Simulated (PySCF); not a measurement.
NMR parameters of [Cu(AsH3)4]+

[Cu(AsH3)4]+, [As4CuH12]+, point group C1.

Geometry:
```
atom   x (Å)   y (Å)   z (Å)
 Cu1   0.004   0.012   0.046
 As2  -0.239  -0.104   2.435
  H3  -1.619  -0.182   3.043
  H4   0.293   0.999   3.318
  H5   0.366  -1.261   3.192
 As6   2.332  -0.006  -0.574
  H7   3.220  -1.174  -0.216
  H8   3.246   1.085  -0.070
  H9   2.718   0.083  -2.032
As10  -1.013   2.004  -0.849
 H11  -2.445   2.347  -0.510
 H12  -1.132   2.165  -2.346
 H13  -0.422   3.363  -0.560
As14  -1.078  -1.886  -0.965
 H15  -0.659  -3.289  -0.594
 H16  -1.037  -2.069  -2.464
 H17  -2.566  -2.086  -0.794
```

Total charge +1.

GIAO calculations in PySCF 2.14 on the PBE0-D3(BJ)/def2-SVP structure: isolated species, non-relativistic, equivalent atoms averaged; basis pcSseg-1 (pcSseg-2 on Cu).

Task: Give the isotropic shieldings (ppm) with B3LYP, PBE, PBE0.

Result: 
| atoms | environment | B3LYP | PBE | PBE0 |
| --- | --- | --- | --- | --- |
| As2/As6/As10/As14 | arsenic bonded to Cu, 3 H | 1751 | 1745 | 1798 |
| Cu1 | Cu bonded to 4 As | 554 | 310 | 555 |
| H3/H4/H5/H7/H8/H9/H11/H12/H13/H15/H16/H17 | hydrogen on an arsenic bonded to Cu | 27.66 | 27.33 | 27.48 |
| HOMO–LUMO gap (eV) | – | 6.77 | 4.99 | 7.22 |

Task: And the chemical shifts, against references computed in the same way?

Result: 
```tsv
atoms	nucleus, reference	B3LYP	PBE	PBE0
As2/As6/As10/As14	⁷⁵As, AsH3	113	126	112
H3/H4/H5/H7/H8/H9/H11/H12/H13/H15/H16/H17	¹H, TMS	3.72	3.87	3.79
```

Task: Which part of the shielding of As2/As6/As10/As14 depends on the functional?

Result: Diamagnetic: B3LYP 2877, PBE 2878, PBE0 2878 ppm; paramagnetic: B3LYP -1126, PBE -1133, PBE0 -1080 ppm. The diamagnetic part, set mainly by inner electrons, hardly moves; the paramagnetic part goes with low-lying magnetically allowed excitations and carries the spread.

Task: What couplings does PBE/pcJ-1 (pcSseg-1 on As, pcSseg-1 on Cu) (without the spin–dipole term) give?

Result: ²J(H3,H4) = -9.3 Hz (averaged over equivalent pairs; isotopes ¹H).

Relativistic effects, spin–orbit coupling among them, are left out; they matter for As and for the light atoms bonded to it.

Timing: 4 timed runs behind this (inputs of 17 atoms) took 1.7 to 2.5 min of wall time each, on one thread of Arm Neoverse V1. Among them: B3LYP/pcSseg-1 Cu:pcSseg-2 NMR shielding, 1.7 min; PBE/pcSseg-1 Cu:pcSseg-2 NMR shielding, 2 min; PBE0/pcSseg-1 Cu:pcSseg-2 NMR shielding, 2.5 min. Each time covers all that its run computed. The hosts were shared, so the times are rough.
